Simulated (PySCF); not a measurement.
This PySCF input asks for the NMR shieldings of C₃H₁₅BGeN₂; the geometry comes from GFN2-xTB.

```python
import basis_set_exchange as bse
import numpy as np
from pyscf import gto, dft
from pyscf.prop import nmr

atoms = """
C    -0.943976    2.641267    0.853184
C    -0.985889    1.113215    0.873046
B    -0.118771    0.428312   -0.317510
N    -0.170608   -1.173864   -0.152721
C    -0.980278   -1.933205   -1.092584
N     1.419360    0.609897   -0.114945
Ge    1.761454   -1.596276   -0.125813
H     0.074853    3.004057    0.983944
H    -1.310942    3.010576   -0.101913
H    -1.557755    3.068824    1.645908
H    -0.631606    0.772624    1.854760
H    -2.033943    0.805195    0.801603
H    -0.455387    0.716912   -1.420577
H    -0.529024   -1.368617    0.779040
H    -0.837950   -3.007645   -0.946991
H    -0.676556   -1.676706   -2.105335
H    -2.037547   -1.691724   -0.976108
H     1.845945    1.175111   -0.838690
H     1.625206    1.074072    0.762950
H     1.515680   -3.134926   -0.106002
H     2.517371   -1.402543    1.159801
H     2.499952   -1.415170   -1.415895
"""
names = dict.fromkeys(["C", "B", "N", "Ge", "H"], "pcSseg-1")
basis = {el: gto.basis.parse(bse.get_basis(n, elements=[el], fmt="nwchem")) for el, n in names.items()}
mol = gto.M(atom=atoms, basis=basis, charge=0, verbose=0)
mf = dft.RKS(mol, xc="PBE0")
mf.grids.level = 2
mf.grids.alignment = dft.numint.BLKSIZE   # the property module wants whole blocks of grid points
mf.conv_tol = 1e-9
mf.kernel()

calc = nmr.RKS(mf)   # GIAO
C = mf.mo_coeff
Co = C[:, mf.mo_occ > 0]
resp = mf.gen_response(singlet=True, hermi=2)
def vind(x):   # induced exchange potential for any number of trial vectors
    d = np.einsum("pi,xij,qj->xpq", C, 2 * x.reshape(-1, C.shape[1], Co.shape[1]), Co, optimize=True)
    return np.einsum("xpq,pi,qj->xij", resp(d - d.transpose(0, 2, 1)), C, Co, optimize=True).ravel()
mo1, _ = nmr.rhf.solve_mo1(calc, with_cphf=vind)
sigma = calc.kernel(mo1)
for i, s in enumerate(sigma):   # ppm
    print("%2d %-2s %9.2f" % (i, mol.atom_pure_symbol(i), np.trace(s) / 3))
```

Q: Give the expected output.

A: 
```
 0 C     172.61
 1 C     166.67
 2 B     112.25
 3 N     180.19
 4 C     152.04
 5 N     182.40
 6 Ge   1564.88
 7 H      31.05
 8 H      30.73
 9 H      30.42
10 H      32.07
11 H      30.98
12 H      29.70
13 H      29.67
14 H      28.89
15 H      29.28
16 H      28.98
17 H      29.70
18 H      30.74
19 H      27.36
20 H      26.44
21 H      26.77
```

These numbers come from an equivalent density-fitted implementation of the same equations, which agrees with the script to about 0.01 ppm for H and up to a few tenths of a ppm for heavy atoms, so last digits may differ.

Relativistic effects, spin–orbit coupling among them, are left out; they matter for Ge and for the light atoms bonded to it.

Size and cost of the density-fitted run: 218 basis functions, 2.9 min wall time on 1 thread of an Intel Xeon, shared host; peak memory 1.1 GiB.
